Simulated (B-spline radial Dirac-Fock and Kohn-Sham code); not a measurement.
## Dipole and non-dipole photoemission parameters of Db³⁺ 4f5/2

System: dubnium as Db³⁺, configuration [Rn] 5f14 6d2 (predicted ground configuration); threshold 790.1 eV (orbital energy of the model). Model: Dirac-Hartree-Slater photoionisation with a Latter tail; cross sections with all multipoles, angular parameters from the dipole term and its interference with E2. Program: a radial atomic solver.

For linearly polarised light dσ/dΩ = σ/(4π) [1 + β P₂(cos θ) + (δ + γ cos²θ) sin θ cos φ], with θ from the polarisation vector and φ the angle between the beam and the projection of the electron momentum on the plane normal to the polarisation.

| hν (eV) | σ (kb) | β | γ | δ |
| --- | --- | --- | --- | --- |
| 800 | 49.5 | -0.326 | 0.135 | -0.011 |
| 1020 | 1310 | 0.378 | -0.038 | -0.005 |
| 1253.6 | 863 | 0.471 | -0.074 | -0.005 |
| 1486.9 | 589 | 0.638 | -0.087 | 0.009 |
| 1770 | 382 | 0.786 | -0.069 | 0.029 |
| 1840 | 346 | 0.815 | -0.061 | 0.033 |
| 1940 | 300 | 0.851 | -0.046 | 0.039 |
| 2000 | 276 | 0.871 | -0.036 | 0.043 |
| 2110 | 238 | 0.903 | -0.017 | 0.049 |
| 2984.4 | 86.5 | 1.044 | 0.181 | 0.091 |
| 3400 | 57.7 | 1.071 | 0.286 | 0.108 |
| 4950 | 16.7 | 1.084 | 0.653 | 0.163 |
| 5414.7 | 12.3 | 1.076 | 0.751 | 0.179 |
| 5780 | 9.80 | 1.069 | 0.825 | 0.191 |
| 9990 | ? | ? | ? | ? |
| 12000 | 0.646 | 0.899 | 1.715 | 0.377 |
| 15000 | 0.266 | 0.829 | 1.987 | 0.458 |

Q: Give the values at 9990 eV.

A: σ = 1.31 kb, β = 0.952, γ = 1.487, δ = 0.319.

Values without a named source are computed, but for edge energies of neutral atoms, which are taken from tables.
